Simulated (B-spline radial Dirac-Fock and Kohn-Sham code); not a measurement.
**Ra²⁺: non-radiative channels of the N7 vacancy**

System: radium as Ra²⁺, configuration [Xe] 4f14 5d10 6s2 6p6, inside a Watson sphere of charge -2 and radius 2.2 Å (a model of the Madelung potential; inside it an electron's potential energy is raised by 13.1 eV).

The run's input, task.json:

```json
{"items": [{
  "Z": 88,
  "q": 2,
  "cfg": [[1, 0, 2], [2, 0, 2], [2, 1, 6], [3, 0, 2], [3, 1, 6], [3, 2, 10], [4, 0, 2], [4, 1, 6], [4, 2, 10], [4, 3, 14], [5, 0, 2], [5, 1, 6], [5, 2, 10], [6, 0, 2], [6, 1, 6]],
  "A": 226,
  "rrms": 5.7211,
  "watson": [-2, 2.2],
  "do": ["binding", "quiet", "decay"],
  "holes": ["K", "L1", "L2", "L3", "M1", "M2", "M3", "M4", "M5", "N1", "N2", "N3", "N4", "N5", "N6", "N7"]
}]}
```

Command: `python xray_run.py task.json out`

These are calculated numbers from a B-spline atomic structure program; the model is independent-particle rates on relativistic LDA orbitals of the hole state (multipoles up to L = 3, Coulomb Auger matrix elements, transition energies from Dirac-Fock). Kinetic energies are configuration averages from the vacuum level; the two-hole energies are estimated from single-hole states.

```csv
transition,kinetic energy (eV),width (meV),share (%)
N7-O3O4,20.35,9.20,8.0
N7-O3O5,27.25,30.6,26.6
N7-O3P1,63.09,5.20,4.5
N7-O3P2,81.73,1.82,1.6
N7-O3P3,88.95,6.53,5.7
N7-O4O5,114.5,20.2,17.5
N7-O5O5,120.4,20.9,18.1
N7-O5P1,156.7,1.79,1.6
N7-O4P3,176.7,3.68,3.2
N7-O5P3,182.4,8.22,7.1
```

The listed channels hold 94 % of the non-radiative rate. Summed by principal shells, of 0.115 eV in all: NOO 71.7 %, NOP 27.7 %, NPP 0.6 %.
